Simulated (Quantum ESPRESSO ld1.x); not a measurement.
The run below uses ld1.x (Quantum ESPRESSO 7.5).

```
 &input
    atom='Cf',
    iswitch=1,
    rel=1,
    dft='REVPBE',
    config='[Ar]',
    verbosity='high',
    prefix='ld1',
    max_out_wfc=37,
    file_charge='ld1.rho',
 /
```

Output (excerpt):

```
     Program LD1 v.7.5 starts

     --------------------------- All-electron run ----------------------------

     scalar relativistic calculation

     atomic number is 98.00
     dft =REVPBE   lsd =0 sic =0 latt =0  beta=0.20 tr2=1.0E-14
     Exchange-correlation= REVPBE
                           (   1   4   4   4   0   0   0)
     mesh =2149 r(mesh) =  99.38811 a.u. xmin = -8.00 dx = 0.00800
     1 Ry =  13.60569312 eV, c = 137.03599908

     n l     nl                  e(Ry)          e(Ha)          e(eV)
     1 0     1S 1( 2.00)  -10520.785499866   -5260.392749933-143142.5789240
     2 0     2S 1( 2.00)   -2436.758880227   -1218.379440114 -33153.7935391
     2 1     2P 1( 6.00)   -2072.705063612   -1036.352531806 -28200.5890300
     3 0     3S 1( 2.00)    -955.117879124    -477.558939562 -12995.0407596
     3 1     3P 1( 6.00)    -851.544984018    -425.772492009 -11585.8597330

     final scf error:  5.4E-15 reached in  42 iterations

     Etot =  -49481.130351 Ry,  -24740.565176 Ha, -673225.074936 eV

     Ekin =   63168.751264 Ry,   31584.375632 Ha,  859454.644661 eV
     Encl = -116390.447371 Ry,  -58195.223686 Ha,-1583572.709383 eV
     Eh   =    4261.513813 Ry,    2130.756906 Ha,   57980.849177 eV
     Exc  =    -520.948057 Ry,    -260.474028 Ha,   -7087.859391 eV
```

Run on one thread of a shared host, so times are rough (Intel(R) Xeon(R) Processor @ 2.60GHz): 0.68 s of CPU time, 0.74 s wall, 42 iterations on 2149 mesh points.
